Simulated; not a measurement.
Results of a calculation; reference values are marked as such.
Removal energies from the moscovium ion Mc11+, [Rn] 5f14 6d4, by Delta-SCF beside the eigenvalue of the level emptied. Code: a radial shooting solver on a logarithmic mesh with Libxc functionals. Model: scalar-relativistic Kohn-Sham, LDA (Slater exchange, Perdew-Wang correlation), spin-polarised, spherical densities, finite nucleus; Fermi nuclear charge, rms radius of each element as measured or else 0.836 A^(1/3) + 0.57 fm. Open shells are filled with parallel spins first.

[
 {"removed from": "6d", "final configuration": "[Rn] 5f14 6d3", "Delta-SCF (eV)": "181.42", "-eigenvalue (eV)": "172.74"},
 {"removed from": "6p", "final configuration": "[Hg] 5f14 6p5 6d4", "Delta-SCF (eV)": "252.60", "-eigenvalue (eV)": "242.70"},
 {"removed from": "5f", "final configuration": "[Rn] 5f13 6d4", "Delta-SCF (eV)": "290.83", "-eigenvalue (eV)": "276.53"},
 {"removed from": "6s", "final configuration": "[Xe] 4f14 5d10 5f14 6s1 6p6 6d4", "Delta-SCF (eV)": "349.98", "-eigenvalue (eV)": "338.48"}
]

Run times: 5 timed runs behind this needed 0.47 to 0.55 s of wall time each (median 0.49 s), on one thread (processor not recorded).
